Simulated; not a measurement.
Problem. Isoelectronic series with 3 electrons, each ion in its NIST ground configuration. Method: Dirac Kohn-Sham, BLYP, spin-unpolarised, spherical densities, finite nucleus; Fermi nuclear charge, rms radius of each element as measured or else 0.836 A^(1/3) + 0.57 fm; computed with a radial shooting solver on a logarithmic mesh with Libxc functionals. Total energies (hartree) and orbital eigenvalues (eV):

ion,configuration,E (hartree),2s1/2,1s1/2
Li,[He] 2s1,-7.47581,-2.7541,-52.0654
Al10+,[He] 2s1,-177.51774,-420.3373,-1943.752
Ar15+,[He] 2s1,-347.82534,-887.2350,-3920.160
V20+,[He] 2s1,-575.87657,-1529.132,-6593.514
Ni25+,[He] 2s1,-862.65805,-2349.484,-9975.123
As30+,[He] 2s1,-1209.43864,-3352.787,-14079.60
Sr35+,[He] 2s1,-1617.80140,-4544.687,-18925.20
Tc40+,[He] 2s1,-2089.67464,-5932.111,-24534.22
Cd45+,[He] 2s1,-2627.38377,-7523.454,-30933.54
I50+,[He] 2s1,-3233.71494,-9328.817,-38155.39
Ce55+,[He] 2s1,-3911.9864,-11360.30,-46238.14
Eu60+,[He] 2s1,-4666.1244,-13632.33,-55227.15
Er65+,[He] 2s1,-5500.8754,-16162.36,-65177.26
Ta70+,[He] 2s1,-6421.8924,-18971.31,-76153.71
Pt75+,[He] 2s1,-7435.9888,-22084.61,-88235.02
Bi80+,[He] 2s1,-8551.3809,-25533.19,-101515.7
Ra85+,[He] 2s1,-9777.8740,-29354.68,-116108.1
Np90+,[He] 2s1,-11128.6164,-33598.24,-132163.5
Cf95+,[He] 2s1,-12618.4302,-38322.38,-149850.6
Lr100+,[He] 2s1,-14267.0151,-43603.99,-169394.2

Estimate the row of O5+ ([He] 2s1).

Solution. E (hartree) -64.22825; 2s1/2 -125.9505; 1s1/2 -656.0475.

Cost: 21 timed runs behind this needed 0.03 to 0.04 s of wall time each (median 0.03 s), on one thread (processor not recorded).
